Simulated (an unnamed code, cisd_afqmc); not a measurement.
System: BH, charge 0, singlet. BH (λ1-borane, SMILES [BH]).
B3LYP-D3(BJ)/def2-TZVP minimum from the unnamed code:
```
B
H 1 1.2331
```
Charge 0, spin multiplicity 1.

Atomisation energy term by term, kcal/mol (programs: unnamed code, cisd_afqmc). Radicals and triplets start from unrestricted determinants; spin-orbit coupling is neglected. Cores are frozen in correlated methods. Rows without X2C or -DK are non-relativistic. AFQMC/CISD: phaseless, guided by CISD from CCSD amplitudes; bars are statistical, one sigma. Outlying blocks are dropped, and bars are widened where a walk drifts. Over all cases where full CI ran beside it in this data, AFQMC minus full CI had a median of +0.1 mEh and passed +0.4 mEh in a tenth of the cases. CBS(X,Y): correlation extrapolated as X^-3, Hartree-Fock from the larger set (Q,5: extrapolated as (X+1)exp(-9√X)). A bracket is a step between two methods taken in the basis named. '+ core + X2C': CCSD(T) terms for core correlation (cc-pwCVTZ) and scalar relativity (cc-pVTZ-DK). Full CI freezes restricted core orbitals, also for open shells; the composite that ends in it estimates full CI at the basis-set limit. Where a partner has so few electrons that a lower coupled-cluster level is exact, that level stands in. The restricted determinant of HB ([BH], singlet) is unstable towards broken spin symmetry in at least one set run.

```tsv
term	basis	kcal/mol
Hartree-Fock	CBS(cc-pVQZ,cc-pV5Z)	61.77
CCSD correlation	CBS(cc-pVQZ,cc-pV5Z)	22.45
(T)	CBS(cc-pVQZ,cc-pV5Z)	0.50
FCI - CCSD(T)	cc-pV5Z	0.08
core correlation	cc-pwCVTZ	0.18
scalar relativity	X2C, cc-pVTZ-DK	-0.02
minus zero-point energy	B3LYP-D3(BJ)/def2-TZVP, harmonic	-3.36
sum: D0		81.6
```

The step beyond CCSD(T) by other levels: FCI in cc-pVDZ 0.08; CCSDTQ in cc-pVDZ 0.07; AFQMC/CISD in cc-pVDZ 0.15 ± 0.10; CCSDT(Q) in cc-pVDZ 0.06; FCI in cc-pVTZ 0.08; CCSDTQ in cc-pVTZ 0.06; AFQMC/CISD in cc-pVTZ 0.13 ± 0.08; CCSDT(Q) in cc-pVTZ 0.05; FCI in cc-pVQZ 0.08; CCSDTQ in cc-pVQZ 0.06; CCSDT(Q) in cc-pVQZ 0.05; CCSDT(Q) in cc-pV5Z 0.04 kcal/mol.
